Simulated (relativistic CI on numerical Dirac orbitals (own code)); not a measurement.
Energy levels of Ds⁷⁸⁺

Calculated at this level of theory: Dirac-Coulomb-Breit CI, KLI orbitals optimised for each configuration, model QED, unscaled Slater integrals (own radial code, finite nucleus).

Configurations in the expansion (outside the closed core [Ar] 3d10): 4s2 4p2, 4s2 4p 4d, 4s 4p3, 4s2 4d2, 4s2 4p 4f, 4p4, 4s 4p2 4d, 4s2 4f2, 4s 4p2 4f, 4p2 4d2, 4s2 4d 4f, 4s 4p 4d2, 4p2 4f2, 4p3 4d, 4s 4p 4d 4f, 4p3 4f, 4s2 4d 5s, 4s 4p 4f2, 4s2 4p 5s, 4p2 4d 4f, 4s2 4f 5s, 4s2 4p 5p, 4s 4p 4d 5s, 4p3 5s, 4s2 4p 5d, 4s 4p2 5s, 4s 4p 4f 5s, 4s2 4p 5f, 4s2 4p 5g, 4p2 4d 5s, 4s2 5s2, 4s 4p2 5p, 4p2 4f 5s, 4s 4p2 5d, 4s2 4p 6s, 4s 4p2 5f. Levels of other configurations are missing.

The lowest level is 4s2 4p2 3P_0, with 67 % of that term; Hund's rules for 4s2 4p2 give 3P with J = 0, in agreement.

| No. | Configuration | Term | J | E (10³ cm⁻¹) | % | Landé g | Lifetime (s) | jj configuration (%) |
| --- | --- | --- | --- | --- | --- | --- | --- | --- |
| 1 | 4s2 4p2 | 3P | 0 | 0.0 | 67 |  |  | 4p1/2^2 (100) |
| 2 | 4s2 4p2 | 3P | 1 | 6857.1 | 100 | 1.488 | 3.05e-10 | 4p1/2 4p3/2 (100) |
| 3 | 4s2 4p2 | 1D | 2 | 6912.3 | 66 | 1.153 | 1.19e-09 | 4p1/2 4p3/2 (100) |
| 4 | 4s 4p3 | 3P° | 2 | 8508.6 | 49 | 1.496 | 1.07e-11 | 4s 4p3/2 (99) |
| 5 | 4s 4p3 | 1P° | 1 | 8706.9 | 30 | 1.117 | 6.59e-14 | 4s 4p3/2 (94) |
| 6 | 4s2 4p 4d | 3F° | 2 | 9168.6 | 75 | 0.750 | 1.42e-11 | 4p1/2 4d3/2 (100) |
| 7 | 4s2 4p 4d | 3D° | 1 | 9460.5 | 48 | 0.841 | 1.96e-14 | 4p1/2 4d3/2 (94) |
| 8 | 4s2 4p 4d | 3P° | 2 | 10574.3 | 48 | 1.279 | 4.26e-13 | 4p1/2 4d5/2 (99) |
| 9 | 4s2 4p 4d | 3F° | 3 | 10593.3 | 47 | 1.098 | 5.17e-13 | 4p1/2 4d5/2 (100) |
| 10 | 4s 4p2 4d | 3D | 1 | 10842.6 | 48 | 0.471 | 5.00e-12 | 4s 4p1/2^2 4d3/2 (100) |
| 11 | 4s 4p2 4d | 3D | 2 | 10903.9 | 30 | 1.101 | 4.83e-12 | 4s 4p1/2^2 4d3/2 (99) |
| 12 | 4s 4p2 4d | 3D | 3 | 12211.2 | 38 | 1.325 | 5.14e-13 | 4s 4p1/2^2 4d5/2 (98) |
| 13 | 4s 4p2 4d | 3D | 2 | 12328.1 | 26 | 1.039 | 4.72e-13 | 4s 4p1/2^2 4d5/2 (99) |
| 14 | 4s2 4p 4f | 3G | 3 | 13005.0 | 73 | 0.811 | 6.68e-13 | 4p1/2 4f5/2 (100) |
| 15 | 4s2 4p 4f | 3F | 2 | 13102.0 | 45 | 0.878 | 6.99e-13 | 4p1/2 4f5/2 (99) |
| 16 | 4s2 4p 4f | 3D | 3 | 13468.1 | 53 | 1.193 | 1.17e-12 | 4p1/2 4f7/2 (99) |
| 17 | 4s2 4p 4f | 3G | 4 | 13474.1 | 42 | 1.071 | 1.50e-12 | 4p1/2 4f7/2 (100) |
| 18 | 4s2 4p2 | 3P | 2 | 13823.5 | 65 | 1.314 | 2.08e-11 | 4p3/2^2 (99) |
| 19 | 4s2 4p2 | 1S | 0 | 13949.3 | 67 |  | 6.01e-11 | 4p3/2^2 (99) |
| 20 | 4s 4p2 4f | 3F° | 2 | 14686.0 | 46 | 0.647 | 5.28e-13 | 4s 4p1/2^2 4f5/2 (100) |
| 21 | 4s 4p2 4f | 3F° | 3 | 14710.0 | 30 | 1.048 | 6.36e-13 | 4s 4p1/2^2 4f5/2 (99) |
| 22 | 4s 4p2 4f | 3F° | 4 | 15119.6 | 40 | 1.243 | 1.35e-12 | 4s 4p1/2^2 4f7/2 (100) |
| 23 | 4s 4p2 4f | 3F° | 3 | 15177.7 | 26 | 1.013 | 1.17e-12 | 4s 4p1/2^2 4f7/2 (99) |
| 24 | 4s 4p3 | 3D° | 2 | 15283.0 | 50 | 1.546 | 1.61e-13 | 4s 4p1/2 4p3/2^2 (98) |
| 25 | 4s 4p3 | 3D° | 3 | 15423.8 | 98 | 1.314 | 1.92e-13 | 4s 4p1/2 4p3/2^2 (98) |
| 26 | 4s 4p3 | 3P° | 0 | 15490.3 | 95 |  | 8.67e-14 | 4s 4p1/2 4p3/2^2 (95) |
| 27 | 4s 4p3 | 3P° | 1 | 15618.0 | 39 | 1.301 | 5.03e-14 | 4s 4p1/2 4p3/2^2 (95) |
| 28 | 4s 4p3 | 1D° | 2 | 15626.3 | 70 | 1.084 | 3.72e-14 | 4s 4p1/2 4p3/2^2 (91) |
| 29 | 4s 4p3 | 3S° | 1 | 15652.9 | 33 | 1.325 | 2.86e-14 | 4s 4p1/2 4p3/2^2 (99) |
| 30 | 4s2 4p 4d | 3D° | 2 | 16271.4 | 48 | 1.049 | 2.18e-14 | 4p3/2 4d3/2 (90) |
| 31 | 4s2 4p 4d | 3F° | 3 | 16284.7 | 51 | 1.065 | 3.45e-14 | 4p3/2 4d3/2 (98) |
| 32 | 4s2 4p 4d | 3P° | 0 | 16297.6 | 94 |  | 2.76e-14 | 4p3/2 4d3/2 (94) |
| 33 | 4s2 4p 4d | 3P° | 1 | 16299.2 | 53 | 1.081 | 2.60e-14 | 4p3/2 4d3/2 (95) |
| 34 | 4p4 | 3P | 2 | 17267.0 | 57 | 1.298 | 4.80e-14 | 4p3/2^2 (85) |
| 35 | 4s2 4p 4d | 3F° | 4 | 17369.2 | 99 | 1.237 | 1.07e-10 | 4p3/2 4d5/2 (99) |
| 36 | 4p4 | 1S | 0 | 17386.1 | 52 |  | 5.03e-14 | 4p3/2^2 (79) |
| 37 | 4s2 4p 4d | 1D° | 2 | 17456.5 | 44 | 1.211 | 6.59e-13 | 4p3/2 4d5/2 (99) |
| 38 | 4s 4p2 4d | 5D | 1 | 17555.6 | 49 | 1.097 | 1.43e-12 | 4s 4p1/2 4p3/2 4d3/2 (100) |
| 39 | 4s 4p2 4d | 5D | 0 | 17562.9 | 74 |  | 2.36e-13 | 4s 4p1/2 4p3/2 4d3/2 (88) |
| 40 | 4s 4p2 4d | 5F | 2 | 17567.2 | 42 | 1.061 | 1.82e-13 | 4s 4p1/2 4p3/2 4d3/2 (93) |
| 41 | 4s 4p2 4d | 5F | 3 | 17606.5 | 40 | 1.108 | 8.65e-13 | 4s 4p1/2 4p3/2 4d3/2 (99) |
| 42 | 4s2 4p 4d | 3D° | 3 | 17613.4 | 66 | 1.213 | 2.49e-13 | 4p3/2 4d5/2 (98) |
| 43 | 4s2 4p 4d | 1P° | 1 | 17664.8 | 61 | 1.072 | 3.71e-13 | 4p3/2 4d5/2 (99) |
| 44 | 4s 4p2 4d | 3G | 4 | 17732.8 | 33 | 1.134 | 5.17e-12 | 4s 4p1/2 4p3/2 4d3/2 (98) |
| 45 | 4s 4p2 4d | 3F | 2 | 17836.3 | 61 | 0.922 | 4.98e-14 | 4s 4p1/2 4p3/2 4d3/2 (95) |

Energies count from the lowest computed level; ° marks odd parity; lifetimes are radiative, by E1, M1, E2, M2 decay to levels of this space only. Filled j subshells are mostly left out of the jj labels.

The mean weight of the leading LS term, summed over parents, in these 45 levels is 55 %, and that of the leading jj configuration (from the same eigenvectors) 97 %, so jj coupling describes them better and the LS labels are nominal.

At this charge energies of transitions that change n are usually good to better than 1 %, and those within a shell (Δn = 0) to a few per cent.

LS names give the leading component of a level, which can be under half, so a name can repeat, a term be missing and a line seem to break the LS rules.

Timing: the run behind this took 3.3 s (wall time) on one thread (processor not recorded).
